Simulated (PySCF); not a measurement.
C₉H₉ (doublet state).
Geometry (GFN2-xTB, Å), atoms numbered from 1 in this order:
```xyz
18
C9H9 angstrom
C     -0.9821    2.6060   -0.1688
C     -0.9793    1.4157   -0.3029
C     -0.9724   -0.0035   -0.4913
C      0.2309   -0.5151   -1.2789
C      1.4602   -0.3166   -0.5462
C      2.4654   -0.1455    0.1275
C      3.5929    0.0365    0.8494
C     -2.3009   -0.6955   -0.6665
C     -1.5330   -0.8700    0.6066
H     -0.9846    3.6472   -0.0446
H      0.1030   -1.5808   -1.4966
H      0.2865    0.0204   -2.2356
H      3.6752    0.8596    1.5357
H      4.4236   -0.6395    0.7554
H     -3.1931   -0.0877   -0.6451
H     -2.3535   -1.5235   -1.3581
H     -1.9017   -0.3854    1.4978
H     -1.0458   -1.8159    0.7915
```

The hyperfine couplings belong to this conformer and change with its torsions.

The species is `C=C=[C]CC1(C#C)CC1` [radical].

Theory: PySCF 2.14.0, UKS B3LYP, pcH-1 on C H, non-relativistic, mean-field spin-orbit, GIAO. Isolated species at its GFN2-xTB geometry (one conformer only). GFN2-xTB frequencies show an imaginary mode (35i cm⁻¹), so this geometry is no minimum at that level. Couplings are sensitive to structure, and on GFN2-xTB geometries they can be far from those on DFT ones. No stability test was run, so a lower SCF solution isn't excluded.

Computed for the main isotopes (class means, splittings of 0.05 mT or more): g = 2.0028; H14 1H -52.3 MHz (1.86 mT); H13 1H -52.2 MHz (1.86 mT); H11/H12 1H +49.5 MHz (1.77 mT); 12 first-order lines, 7.26 mT wide. Two of these splittings differ by less than 0.03 mT, so with lines wider than that fewer lines would be seen.

Q: What changes when 1H at H14 is replaced by 2H?

A: The spin density stays the same (vibrational effects aside), so a scales with the nuclear g factor: 0.85744/5.58569 = 0.1535, so a goes from -52.3 to -8.0 MHz (0.286 mT). The spin goes from 1/2 to 1, so the 1:1 doublet becomes a 1:1:1 triplet. The spectrum then has 18 first-order lines over 5.97 mT.

```
    -2.98    1 ###############
    -2.70    1 ###############
    -2.41    1 ###############
    -1.22    2 ##############################
    -1.12    1 ###############
    -0.93    2 ##############################
    -0.83    1 ###############
    -0.65    2 ##############################
    -0.55    1 ###############
    +0.55    1 ###############
    +0.65    2 ##############################
    +0.83    1 ###############
    +0.93    2 ##############################
    +1.12    1 ###############
    +1.22    2 ##############################
    +2.41    1 ###############
    +2.70    1 ###############
    +2.98    1 ###############
```
Columns: offset from centre (mT), relative intensity.

Q: Where do the 13C satellites of C6 appear, and how strong are they?

A: a = -64.7 MHz, or 2.31 mT in magnitude, and I = 1/2, so to first order each main line has two satellites, at ±1.15 mT. The isotope's abundance is about 1.07 %, shared among 2 lines, so each has 0.54 % of the main line's intensity.

Q: Give position and intensity of the satellites from 13C at C7.

A: a = +62.7 MHz, or 2.24 mT in magnitude, and I = 1/2, so to first order each main line has two satellites, at ±1.12 mT. The isotope's abundance is about 1.07 %, shared among 2 lines, so each has 0.54 % of the main line's intensity.

Q: Give position and intensity of the satellites from 13C at C5.

A: a = +46.4 MHz, or 1.66 mT in magnitude, and I = 1/2, so to first order each main line has two satellites, at ±0.83 mT. The isotope's abundance is about 1.07 %, shared among 2 lines, so each has 0.54 % of the main line's intensity.

Class means assume fast exchange of nuclei equivalent by connectivity; if that motion is slow, each nucleus keeps its own coupling. H13 and H14 aren't averaged: C7 is flat or nearly so (angle sum 360°), and its turn about the short C7–C6 bond (1.35 Å) is taken as slow. The 1H value of +49.5 MHz is a mean of couplings from 24.4 to 74.6 MHz in this one geometry, not an average over conformers.

The SMILES draws the unpaired electron on C5; the largest computed Mulliken spin population is on C7 (0.79 against 0.53).

Cost: the PySCF run behind this (18 atoms in its input) needed 1.7 min of wall time on one thread of Arm Neoverse V1, with a peak memory of 0.99 GiB. The host was shared, so the time is rough.
